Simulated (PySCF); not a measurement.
## At (astatine, neutral) across methods

[Xe] 4f14 5d10 6s2 6p5, 2P determinant. All numbers are calculated (PySCF 2.14, scalar relativity through the core potential, in aug-cc-pVQZ-PP with ECP60MDF (7s7p5d3f2g, 92 functions)).

```json
{"method": "B3LYP", "E (hartree)": "-262.5616", "mean ε 6s β (eV)": "-20.300", "mean ε 6p α (eV)": "-7.842", "mean ε 6p β (eV)": "-7.229", "Σ⟨r²⟩ (bohr²)": "70.00", "⟨S²⟩": "0.752"}
{"method": "PBE0", "E (hartree)": "-262.4798", "mean ε 6s β (eV)": "-20.574", "mean ε 6p α (eV)": "-8.126", "mean ε 6p β (eV)": "-7.424", "Σ⟨r²⟩ (bohr²)": "69.59", "⟨S²⟩": "0.754"}
{"method": "r2SCANh", "E (hartree)": "-262.5682", "mean ε 6s β (eV)": "-19.920", "mean ε 6p α (eV)": "-7.756", "mean ε 6p β (eV)": "-6.998", "Σ⟨r²⟩ (bohr²)": "69.46", "⟨S²⟩": "0.756"}
{"method": "TPSS", "E (hartree)": "-262.3892", "mean ε 6s β (eV)": "-18.971", "mean ε 6p α (eV)": "-7.061", "mean ε 6p β (eV)": "-6.426", "Σ⟨r²⟩ (bohr²)": "69.79", "⟨S²⟩": "0.753"}
{"method": "BP86", "E (hartree)": "-262.6353", "mean ε 6s β (eV)": "-19.067", "mean ε 6p α (eV)": "-7.087", "mean ε 6p β (eV)": "-6.485", "Σ⟨r²⟩ (bohr²)": "69.82", "⟨S²⟩": "0.752"}
{"method": "UHF", "E (hartree)": "-261.36131", "mean ε 6s β (eV)": "-24.430", "mean ε 6p α (eV)": "-10.768", "mean ε 6p β (eV)": "-9.775", "Σ⟨r²⟩ (bohr²)": "70.10", "⟨S²⟩": "0.759"}
{"method": "LDA", "E (hartree)": "-262.1553", "mean ε 6s β (eV)": "-19.282", "mean ε 6p α (eV)": "-7.113", "mean ε 6p β (eV)": "-6.526", "Σ⟨r²⟩ (bohr²)": "69.90", "⟨S²⟩": "0.751"}
{"method": "r2SCAN", "E (hartree)": "-262.5881", "mean ε 6s β (eV)": "-19.291", "mean ε 6p α (eV)": "-7.341", "mean ε 6p β (eV)": "-6.600", "Σ⟨r²⟩ (bohr²)": "69.51", "⟨S²⟩": "0.755"}
{"method": "PBE", "E (hartree)": "-262.4904", "mean ε 6s β (eV)": "-18.914", "mean ε 6p α (eV)": "-6.980", "mean ε 6p β (eV)": "-6.351", "Σ⟨r²⟩ (bohr²)": "69.97", "⟨S²⟩": "0.753"}
```

Energies and moments cover only the electrons outside the core potential. Spin-orbit coupling, absent here, splits the open shell strongly.
